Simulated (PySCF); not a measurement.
A species of formula C3H10Ge has this rotational fingerprint, computed with PBE0-D3(BJ)/def2-SVP geometry optimisation, gas phase (PySCF):

| Item | Value |
| --- | --- |
| Rotational constants | A = 4753, B = 4739, C = 2923 MHz |
| Dipole components | \|μa\| = 0.00 D, \|μb\| = 0.00 D, \|μc\| = 0.56 D |
| Inertial defect | -40.10 u·Å² |
| κ | 0.98 |

Question: Which candidate fits, each taken in the one conformer that was computed?
A. `C[CH2][GeH2][CH3]` (GeH2MeEt)
B. GeHMe3, `[CH3][GeH]([CH3])[CH3]`
C. `[H][Ge]([H])([H])[CH](C)C` (Ge(iPr)H3)
D. `[CH3:1][CH2:2][CH2:3][GeH3:4]` with C1–C2–C3–Ge4 63°

Answer: B. It is [H][Ge]([CH3])([CH3])[CH3]. The candidates at the same level (rigid rotor, commonest isotopes):

```json
{"SMILES": "CC[CH2][GeH3]", "A (MHz)": "9891", "B (MHz)": "2153", "C (MHz)": "1927", "μa (D)": "0.77", "μb (D)": "0.44", "μc (D)": "0.12", "Δ (u·Å²)": "-23.58", "point group": "C1", "rotor": "near-prolate asymmetric top"}
{"SMILES": "[H][Ge]([H])([H])[CH](C)C", "A (MHz)": "7334", "B (MHz)": "2751", "C (MHz)": "2189", "μa (D)": "0.81", "μb (D)": "0.00", "μc (D)": "0.23", "Δ (u·Å²)": "-21.75", "point group": "Cs", "rotor": "asymmetric top"}
{"SMILES": "[H][Ge]([CH3])([CH3])[CH3]", "A (MHz)": "4753", "B (MHz)": "4739", "C (MHz)": "2923", "μa (D)": "0.00", "μb (D)": "0.00", "μc (D)": "0.56", "Δ (u·Å²)": "-40.10", "point group": "–", "rotor": "–"}
{"SMILES": "[H][Ge]([H])([CH3])[CH2]C", "A (MHz)": "11705", "B (MHz)": "2445", "C (MHz)": "2160", "μa (D)": "0.01", "μb (D)": "0.78", "μc (D)": "0.00", "Δ (u·Å²)": "-15.90", "point group": "near Cs", "rotor": "near-prolate asymmetric top"}
```

`[H][Ge]([H])([H])[CH](C)C` has A 54 % too high; `[H][Ge]([H])([CH3])[CH2]C` has A 146 % too high; `CC[CH2][GeH3]` has A 108 % too high. No structure here is proved a minimum.

Timing: 4 timed runs behind this (PBE0-D3(BJ)/def2-SVP geometry optimisation; inputs of 14 atoms) took 21 to 81 s of wall time each, on one thread of Arm Neoverse V1 or Intel Xeon at 2.5 GHz (where recorded). Some hosts were shared with other jobs.
